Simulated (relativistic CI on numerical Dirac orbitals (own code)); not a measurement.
**Radial parameters of Pa⁷⁴⁺**

Calculated at this level of theory: Dirac-Coulomb-Breit CI, orbitals from a KLI potential per configuration, a model potential for QED, unscaled Slater integrals (own radial code, finite nucleus).

Slater integrals F^k, G^k are unscaled and averaged over j, outside the closed core [Ne]; ζ comes from projecting the Hamiltonian with its Breit term on Σ l·s of the shell.

- 3s2.3p5: ζ(3p) = 5.1968e+06 cm⁻¹; <r>(3p) = 0.1412, <r^2>(3p) = 0.02324 (bohr units).
- 3s2.3p4.3d: F^2(3p,3p) = 680810, ζ(3p) = 5.1952e+06, F^2(3p,3d) = 691880, G^1(3p,3d) = 721250, G^3(3p,3d) = 485100, ζ(3d) = 663630 cm⁻¹; <r>(3p) = 0.1413, <r^2>(3p) = 0.02326, <r>(3d) = 0.1271, <r^2>(3d) = 0.01864 (bohr units).
- 3s.3p5.3d: G^1(3s,3p) = 879460, ζ(3p) = 5.1955e+06, G^2(3s,3d) = 577170, F^2(3p,3d) = 691700, G^1(3p,3d) = 721140, G^3(3p,3d) = 485000, ζ(3d) = 665970 cm⁻¹; <r>(3s) = 0.1409, <r^2>(3s) = 0.02281, <r>(3p) = 0.1413, <r^2>(3p) = 0.02327, <r>(3d) = 0.1271, <r^2>(3d) = 0.01865 (bohr units).

Averages of the first 10 configurations, taken without configuration mixing, which lowers the lowest level and can move excited configurations by several eV; other configurations of the list can lie among them:

| Configuration | Parity | States | Average energy above the lowest level (eV) |
| --- | --- | --- | --- |
| 3s2.3p5 | odd | 6 | 330.8 |
| 3s2.3p4.3d | even | 150 | 1102.1 |
| 3s.3p6 | even | 2 | 1276.8 |
| 3s.3p5.3d | odd | 120 | 2034.8 |
| 3s.3p4.3d2 | even | 1350 | 2804.2 |
| 3p6.3d | even | 10 | 2998.0 |
| 3s2.3p3.3d.4p | even | 1200 | 5684.3 |
| 3s2.3p4.4s | even | 30 | 4546.3 |
| 3s.3p4.3d.4s | even | 600 | 6239.3 |
| 3p6.4s | even | 2 | 6451.4 |

Run time: the run behind this took 2.1 s of wall time on one thread of Arm Neoverse N1. The host was shared with other jobs, which can slow a run.
